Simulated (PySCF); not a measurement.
C7H11NO.
Numbering: `[CH2:1]=[C:2]=[CH:3][C:4](=[O:5])[NH:6][CH2:7][CH2:8][CH3:9]` (hydrogens: H10, H11 on C1; H12 on C3; H13 on N6; H14, H15 on C7; H16, H17 on C8; H18, H19, H20 on C9)

Method: PySCF, PBE0-D3(BJ)/def2-SVP geometry optimisation, gas phase; density fitting, grid level 1; the optimiser is geomeTRIC in internal coordinates, started from a GFN2-xTB structure with every atom displaced at random (about 0.01 Å).

Step 2: E = -10954.0310 eV
```
atom  x, y, z in Å  |  force x, y, z in eV/Å
C1      3.0675   -0.2963   -1.4600    0.016  -0.020   0.008
C2      2.3481    0.4326   -0.6460    0.048   0.016   0.005
C3      1.6086    1.1403    0.1737   -0.182   0.201   0.328
C4      0.4007    0.6262    0.9122   -0.302  -0.334  -0.238
O5     -0.2848    1.3167    1.6405    0.372   0.354  -0.024
N6      0.1168   -0.6773    0.6655    0.015  -0.293  -0.126
C7     -1.0640   -1.3383    1.1634    0.034   0.064   0.065
C8     -2.0519   -1.7104    0.0634    0.033  -0.014  -0.046
C9     -2.6026   -0.5099   -0.6882   -0.013   0.012   0.004
H10     3.9321   -0.8724   -1.1071   -0.052   0.056   0.023
H11     2.8366   -0.3438   -2.5296   -0.021   0.002  -0.015
H12     1.8352    2.1903    0.3822    0.054   0.024  -0.036
H13     0.6903   -1.1575   -0.0181    0.010  -0.062   0.046
H14    -0.7784   -2.2379    1.7364    0.017  -0.006  -0.026
H15    -1.5243   -0.6349    1.8736   -0.010  -0.012  -0.005
H16    -1.5615   -2.4053   -0.6447   -0.018   0.017   0.026
H17    -2.8733   -2.2859    0.5223   -0.011   0.008   0.007
H18    -1.7936    0.0688   -1.1606    0.001  -0.007   0.002
H19    -3.3004   -0.8161   -1.4818   -0.003  -0.005   0.001
H20    -3.1379    0.1730   -0.0100    0.012  -0.002  -0.001
```

Step 3: E = -10954.0478 eV
```
atom  x, y, z in Å  |  force x, y, z in eV/Å
C1      3.0914   -0.2744   -1.4642   -0.016  -0.006  -0.008
C2      2.3613    0.4417   -0.6485    0.049  -0.002  -0.017
C3      1.6108    1.1356    0.1728   -0.090   0.017   0.195
C4      0.4056    0.6055    0.9001   -0.136  -0.044  -0.247
O5     -0.2597    1.3234    1.6211    0.131   0.052   0.045
N6      0.1132   -0.6999    0.6599    0.017  -0.039  -0.033
C7     -1.0735   -1.3427    1.1666    0.016   0.038   0.050
C8     -2.0690   -1.7123    0.0724    0.014   0.003  -0.023
C9     -2.6076   -0.5113   -0.6874   -0.014   0.003   0.000
H10     3.9580   -0.8430   -1.1086   -0.011   0.025   0.027
H11     2.8671   -0.3168   -2.5355   -0.017   0.001  -0.006
H12     1.8277    2.1864    0.3894    0.018  -0.005  -0.018
H13     0.6809   -1.1906   -0.0206    0.030  -0.032   0.037
H14    -0.7966   -2.2405    1.7461    0.015  -0.012  -0.020
H15    -1.5237   -0.6281    1.8720   -0.009  -0.006  -0.001
H16    -1.5896   -2.4184   -0.6308   -0.004   0.001   0.010
H17    -2.8959   -2.2741    0.5387   -0.008   0.011   0.005
H18    -1.7931    0.0535   -1.1669    0.003  -0.004  -0.001
H19    -3.3116   -0.8157   -1.4764    0.001  -0.003   0.005
H20    -3.1323    0.1835   -0.0133    0.009   0.001   0.002
```

Step 4: E = -10954.0495 eV
```
atom  x, y, z in Å  |  force x, y, z in eV/Å
C1      3.1115   -0.2572   -1.4599    0.018  -0.023   0.020
C2      2.3726    0.4501   -0.6457   -0.005   0.038  -0.035
C3      1.6106    1.1327    0.1746   -0.065  -0.007   0.004
C4      0.3938    0.5922    0.8663    0.242  -0.029   0.042
O5     -0.2577    1.3023    1.6073   -0.070   0.048  -0.034
N6      0.1157   -0.7167    0.6306   -0.136   0.099   0.014
C7     -1.0701   -1.3412    1.1599   -0.007  -0.090  -0.002
C8     -2.0848   -1.7116    0.0838   -0.002  -0.014  -0.007
C9     -2.6172   -0.5131   -0.6839   -0.004   0.002   0.000
H10     3.9701   -0.8258   -1.0863    0.004  -0.013  -0.017
H11     2.9054   -0.2897   -2.5355    0.001   0.008   0.011
H12     1.8257    2.1796    0.4097    0.006   0.000  -0.010
H13     0.6849   -1.2160   -0.0428    0.006   0.001   0.033
H14    -0.7940   -2.2353    1.7457    0.004  -0.011  -0.021
H15    -1.5051   -0.6136    1.8616    0.016  -0.014   0.001
H16    -1.6255   -2.4338   -0.6161   -0.004  -0.002   0.004
H17    -2.9133   -2.2544    0.5696   -0.008   0.007  -0.001
H18    -1.8015    0.0319   -1.1838   -0.001  -0.002  -0.005
H19    -3.3381   -0.8176   -1.4572   -0.002   0.000   0.002
H20    -3.1196    0.1991   -0.0110    0.006   0.002   0.001
```

Task: Estimate the geometry and energy of step 5. (The exact step hangs on the optimiser's Hessian estimate; all steps are aligned on step 4, rigid shifts and turns removed.)

Result: E = -10954.0510 eV, largest force 0.158 eV/Å
```
atom  x, y, z in Å  |  force x, y, z in eV/Å
C1      3.1182   -0.2701   -1.4503   -0.002   0.000   0.001
C2      2.3819    0.4476   -0.6429   -0.007   0.015  -0.012
C3      1.6211    1.1382    0.1724    0.006  -0.029  -0.061
C4      0.3985    0.6126    0.8609    0.000  -0.017   0.157
O5     -0.2486    1.3386    1.5910   -0.086  -0.018  -0.011
N6      0.1046   -0.6948    0.6328    0.040  -0.008  -0.129
C7     -1.0704   -1.3474    1.1538    0.002   0.094   0.026
C8     -2.0829   -1.7173    0.0750   -0.011   0.015   0.006
C9     -2.6333   -0.5151   -0.6744    0.005  -0.004  -0.005
H10     3.9718   -0.8435   -1.0742    0.014  -0.018  -0.003
H11     2.9138   -0.3045   -2.5261    0.004   0.003   0.005
H12     1.8437    2.1849    0.4012   -0.007  -0.002   0.001
H13     0.6803   -1.1927   -0.0355    0.029  -0.027   0.016
H14    -0.7781   -2.2462    1.7243    0.015   0.000  -0.015
H15    -1.5152   -0.6377    1.8671   -0.008  -0.004   0.023
H16    -1.6178   -2.4244   -0.6357    0.008  -0.007  -0.001
H17    -2.9033   -2.2760    0.5565   -0.002   0.004   0.001
H18    -1.8265    0.0451   -1.1719   -0.001  -0.002  -0.004
H19    -3.3552   -0.8181   -1.4475   -0.002   0.000   0.004
H20    -3.1393    0.1828    0.0104    0.003   0.003   0.002
```

The energy changes by -0.0015 eV. The first-order estimate −F·Δx gives -0.0068 eV and the mean of the old and new forces, exact on a quadratic surface, -0.0013 eV. The step makes an angle of 79° with the force vector and moves no atom by more than 0.041 Å.

What follows is the cost of the whole optimisation. On one thread of an Arm Neoverse N1 (shared host), this took 6.0 min and 0.74 GiB of memory at its peak.
